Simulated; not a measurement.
Reactions of C$_{2}$H$_{9}$FN$_{2}$Si (`CN(C)[SiH](N)F`).

Program: an electronic-structure code. Geometries: PBE0-D4/def2-TZVP. ΔE: electronic, gas phase. CCSD(T)/CBS adds triple-zeta CCSD(T) − MP2 to the extrapolated MP2 energy (def2 sets, frozen cores). This one scheme is used for every species. DFT in def2-TZVPP. def2 core potentials past Kr. For Ge, Mg, Sb outer-core shells are correlated without core-valence functions, which leaves a few kJ/mol of doubt a bond. Scalar relativity is left out up to krypton. One conformer a species, not always the lowest.

```
                                                                        reaction  PBE-D4 (eV)  ωB97M-V (eV)  CCSD(T)/CBS(def2) (eV)
                       `CN(C)[SiH](N)F` + `CC[Si]O` → `CC[Si]OC` + `CN[SiH](N)F`         0.33          0.33                    0.33
                 `CN(C)[SiH](N)F` + `O[SiH](O)F` → `CO[SiH](O)F` + `CN[SiH](N)F`         0.31          0.29                    0.31
                  `CN(C)[SiH](N)F` + `[OH][SbH2]` → `N[SiH](F)[O][SbH2]` + `CNC`        -0.55         -0.62                   -0.62
              `CN(C)[SiH](N)F` + `N[SiH](O)O` → `N[Si@H](F)O[Si@@H](N)O` + `CNC`        -0.57         -0.65                   -0.66
`CN(C)[SiH](N)F` + `C[O][GeH]([OH])[OH]` → `C[O][GeH]([OH])[O]C` + `CN[SiH](N)F`         0.31          0.29                    0.30
         `CN(C)[SiH](N)F` + `[NH2][Mg][Cl]` → `N[SiH](F)Cl` + `C[N](C)[Mg][NH2]`         1.23          1.34                    1.30
                         `CN(C)[SiH](N)F` + `NC(O)O` → `CNC(O)O` + `CN[SiH](N)F`         0.12          0.09                    0.09
                     `CN(C)[SiH](N)F` + `N[SiH2]N` → `N[SiH2]N[SiH](N)F` + `CNC`        -0.11         -0.10                   -0.10
```

Largest T1 diagnostic: 0.014, for `[OH][SbH2]`.

Wall-clock times of runs on species here (5 to 15 atoms): PBE-D4/def2-TZVPP single point (20 runs), 1.1 to 13 s each on 2 to 4 threads, plus one NVIDIA H100 GPU for 4 of the runs; PBE0-D4/def2-TZVP vibrational analysis (15 runs), 25 s to 3.4 min each on 2 to 4 threads. They ran on various AMD EPYC, Arm Neoverse and Intel Xeon processors (where recorded). Some hosts and some GPUs were shared, and the program was a development build.
